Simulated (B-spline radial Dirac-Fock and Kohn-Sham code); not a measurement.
# Relativistic shifts of the levels of Cm⁴⁴⁺

System: Cm⁴⁴⁺, configuration [Kr] 4d10 4f6.

Both columns are ΔSCF binding energies of the configuration average from a B-spline atomic structure program: non-relativistic Hartree-Fock with a point nucleus, and Dirac-Fock with a finite nucleus and the Coulomb interaction alone, averaged over the two j levels with weights 2j+1.

```tsv
shell	Hartree-Fock (eV)	Dirac-Fock (eV)	shift (eV)	shift (%)
1s	112235.8	130988.9	+18753.10	+16.71
2s	21308.2	26544.6	+5236.31	+24.57
2p	20678.4	22508.1	+1829.71	+8.85
3s	6834.8	8225.1	+1390.23	+20.34
3p	6528.7	7079.6	+550.89	+8.44
3d	5966.4	5960.0	-6.36	-0.11
4s	2955.8	3396.5	+440.68	+14.91
4p	2810.0	2991.7	+181.67	+6.47
4d	2542.2	2555.2	+12.96	+0.51
4f	2205.0	2177.5	-27.48	-1.25
```

Relativity binds 1s, 2s, 2p, 3s, 3p, 4s, 4p, 4d more strongly, among those listed most of all 2s in relative terms, and 3d, 4f more weakly, because the contracted s and p shells screen the nucleus better.

Values without a named source are computed, but for edge energies of neutral atoms, which are taken from tables.
